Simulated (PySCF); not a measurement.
# Radial density of Ac⁷⁹⁺ (actinium, charge +79)

UHF, [Ne], closed-shell 1S. Computed with PySCF 2.14 in an even-tempered Gaussian basis (18 s from 65 bohr⁻², ratio 2.2; 13 p from 84 bohr⁻², ratio 2.2; 5 d from 320 bohr⁻², ratio 2.4; 5 f from 490 bohr⁻², ratio 2.4; 4 g from 730 bohr⁻², ratio 2.4), with the spin-free X2C one-electron Hamiltonian (Gaussian nucleus).

```
r (bohr)  4πr²ρ (e/bohr)
  0.0125           115.6
  0.0210           98.07
  0.0354           131.0
  0.0595           114.3
   0.100           24.12
   0.168          0.4635
   0.283       0.0001886
```

Densities and radii are taken from the X2C orbitals without a picture-change correction, which distorts them close to the nucleus.

Spin-orbit coupling, which splits the p, d and f shells strongly at this Z, is absent.
